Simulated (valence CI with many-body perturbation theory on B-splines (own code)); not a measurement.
Hyperfine factors and g values of Fm⁵⁹⁺

Calculated by valence CI with perturbative core correlation (CI+MBPT): five valence electrons over a frozen Dirac-Fock core [Kr], radial functions for each j: 7 s, 7 p, 8 d, 6 f, 4 g, 1 h, with the one-electron correlation potential Σ1, the two-electron term Σ2, the three-electron term Σ3, Breit, model QED; selected CI, second order for the rest, scaled by the run's own slope (own B-spline code, finite nucleus).

No measured spectrum was set against this ion. As an estimate, large intervals hold to a few tenths of a per cent, small ones and those within an open d or f shell to about a per cent. Excitations out of the core, of the other parity, are not computed and may begin above about 211 eV (a cautious bound); beyond it only levels of the ground parity were kept, without lifetimes.

A/g_I is the dipole constant over the nuclear g factor μ/I (μ in nuclear magnetons, uniformly magnetised nucleus), B/Q the quadrupole constant per barn. Both hold the static response of the core; the bare values leave it out. Large factors of s and p1/2 electrons are usually good to 5 to 10 %; those of open d and f shells near neutrality can be off by tens of per cent, and small factors of p3/2, d and f electrons come from cancelling terms and can be off by a factor of two or in sign, in half-filled shells by more. B is blank for J = 1/2, where it vanishes, and for nearly pure S terms. Energies count from the lowest level.

Levels are named by their leading jj configuration (3d3/2^4 stands for four electrons in 3d with j = 3/2), which in mixed levels can hold well under half, so a name can repeat and another be missing. Letters in brackets count levels of one name in rising energy.

```tsv
Level	E (cm⁻¹)	g	A/g_I (MHz)	A/g_I bare	B/Q (MHz/b)	B/Q bare
(4d3/2^4 4d5/2) J=5/2	0	1.226	31600	33200	70600	67700
(4d3/2^3 4d5/2^2) J=5/2 [a]	646090	1.318	16200	18500	21400	20300
(4d3/2^3 4d5/2^2) J=7/2 [a]	700010	1.170	35700	36900	82000	79300
(4d3/2^3 4d5/2^2) J=3/2 [a]	709030	1.112	49400	50200	62500	60300
(4d3/2^3 4d5/2^2) J=11/2	710910	1.090	49200	49800	-12400	-12800
(4d3/2^3 4d5/2^2) J=9/2	735760	1.127	43200	44000	78500	75700
(4d3/2^3 4d5/2^2) J=5/2 [b]	754730	1.119	44900	45700	-8150	-7750
(4d3/2^3 4d5/2^2) J=7/2 [b]	773260	1.055	54900	55300	-92400	-89300
(4d3/2^3 4d5/2^2) J=1/2	777800	1.700	-32000	-26700		
(4d3/2^3 4d5/2^2) J=3/2 [b]	864850	0.810	88800	87300	-88400	-85500
(4d3/2^2 4d5/2^3) J=5/2 [a]	1339000	1.344	8460	10800	2450	2390
(4d3/2^2 4d5/2^3) J=7/2 [a]	1384100	1.209	30300	31700	-1430	-1390
(4d3/2^2 4d5/2^3) J=11/2	1390000	1.094	47500	48100	590	601
(4d3/2^2 4d5/2^3) J=9/2 [a]	1397400	1.142	40300	41300	-3890	-3770
(4d3/2^2 4d5/2^3) J=1/2 [a]	1418100	0.406	153000	148000		
(4d3/2^2 4d5/2^3) J=13/2	1418300	1.067	51700	52100	-14.3	14.7
(4d3/2^2 4d5/2^3) J=3/2 [a]	1427500	1.156	38900	39900	174	118
(4d3/2^2 4d5/2^3) J=5/2 [b]	1430900	1.019	58900	58900	-4000	-3820
(4d3/2^2 4d5/2^3) J=9/2 [b]	1459900	1.102	46500	47200	844	821
(4d3/2^2 4d5/2^3) J=7/2 [b]	1470000	0.982	64600	64400	-2240	-2150
(4d3/2^2 4d5/2^3) J=3/2 [b]	1477000	0.866	81700	80600	4240	4180
(4d3/2^2 4d5/2^3) J=5/2 [c]	1477300	1.052	53800	54100	3120	2950
(4d3/2^2 4d5/2^3) J=1/2 [b]	1508100	1.734	-47100	-41900		
(4d3/2^2 4d5/2^3) J=7/2 [c]	1512100	1.027	58000	58200	1970	1890
(4d3/2^2 4d5/2^3) J=9/2 [c]	1553100	1.102	46400	47100	11200	10900
(4d3/2^2 4d5/2^3) J=3/2 [c]	1619100	1.178	35400	36600	-9680	-9410
(4d3/2^2 4d5/2^3) J=5/2 [d]	1643700	1.175	35400	36600	8470	8240
(4d3/2 4d5/2^4) J=5/2 [a]	2088700	1.266	18600	20400	-24900	-23800
(4d3/2 4d5/2^4) J=7/2 [a]	2136100	1.179	35000	36300	-87100	-84200
(4d3/2 4d5/2^4) J=11/2	2147400	1.075	49800	50300	12000	12400
(4d3/2 4d5/2^4) J=3/2 [a]	2147500	1.033	52500	52500	-63900	-61700
(4d3/2 4d5/2^4) J=9/2	2175900	1.117	43600	44300	-86500	-83500
(4d3/2 4d5/2^4) J=5/2 [b]	2196800	1.109	44700	45400	13300	12700
(4d3/2 4d5/2^4) J=7/2 [b]	2212900	1.028	56400	56500	99200	96000
(4d3/2 4d5/2^4) J=1/2	2236200	1.460	-23600	-20700		
(4d3/2 4d5/2^4) J=3/2 [b]	2318600	0.844	87500	86400	95100	92100
(4d5/2^5) J=5/2	2878000	1.168	33700	34800	-82100	-78900
```

The run behind this needed 5.7 min of wall time on one thread of Intel Xeon at 2.3 GHz. The host was shared, so the time is rough.
